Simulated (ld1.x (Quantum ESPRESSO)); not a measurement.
Results of a calculation; reference values are marked as such.
Pseudopotentials across the periodic table

Generated with ld1.x 7.5 (TM, RRKJ, ultrasoft, PAW), atompaw 4.2 or ONCVPSP 4.0.1. The cutoff is in Ry: for ld1.x and atompaw files where the sum of valence levels is converged to 10 mRy in a Bessel basis, for ONCV files where the hardest occupied wave has 1 mHa per electron of residual kinetic energy. The error is the largest all-electron minus pseudo excitation energy over each file’s own test configurations (ionisations up to +4, promotions, holes and added fractions of an electron), all of which were solved. The labels leave out finer settings (local radius, basis sizes, second energies), which also bear on the numbers. Spin-polarised tests are not counted. The rows are a selection from randomly drawn settings: files with unsolved tests, undetermined cutoffs or missed reference levels are left out.

A true bound ghost makes a file unfit for plane-wave use even where its test errors are small: the radial tests pick states by their node count and pass the ghost by.

```csv
element,potential,cutoff (Ry),largest error (meV),bound ghosts
Ti,"TM, PBE, scalar-relativistic, rc 2.10/2.55/2.45 (spd), local s, core correction yes, reference 3d2 4s1 4p0",40,+172,none
Ni,"PAW, PBEsol, scalar-relativistic, rc 2.10/1.30/1.65 (spd), local smoothed, core correction yes, reference 3p6 3d8 4s1 4p0",55,-73,s
Ni,"TM, LDA (PZ), scalar-relativistic, rc 2.25/0.90/1.00 (spd), local smoothed, core correction yes, reference 3p6 3d8.5 4s1.5 4p0",230,-118,s
Nb,"TM, PBE, non-relativistic, rc 2.50/3.10/1.55 (spd), local s, core correction no, reference 4d4 5s0.5 5p0",40,-151,none
Ag,"TM, LDA (PZ), scalar-relativistic, rc 1.80/2.65/1.45/2.05 (spdf), local s, core correction yes, reference 4d10 5s1 5p0",70,-1849,none
Am,"TM, LDA (PZ), scalar-relativistic, rc 3.10/3.55/3.65 (spd), local s, core correction yes, reference 6d1 7s2 7p0",10,-129,none
```

Question: Fill in the row for N: TM, PBE, non-relativistic, rc 0.75/1.85 (sp), local s, core correction yes, reference 2s2 2p3.

Answer: cutoff 100 Ry, largest error +1934 meV, bound ghosts: none.

Question: Fill in the row for Ar: RRKJ, PBE, non-relativistic, rc 0.95/1.10 (sp), local s, core correction no, reference 3s2 3p6.

Answer: cutoff 120 Ry, largest error +257 meV, bound ghosts: none.

Question: Fill in the row for Ne: TM, PBE, scalar-relativistic, rc 0.70/0.90/0.85 (spd), local s, core correction yes, reference 2s2 2p6.

Answer: cutoff 230 Ry, largest error +448 meV, bound ghosts: none.

Time and hardware: 9 timed runs behind this took 0.74 to 3.5 s of wall time each (median 1.3 s), on one thread (processor not recorded).
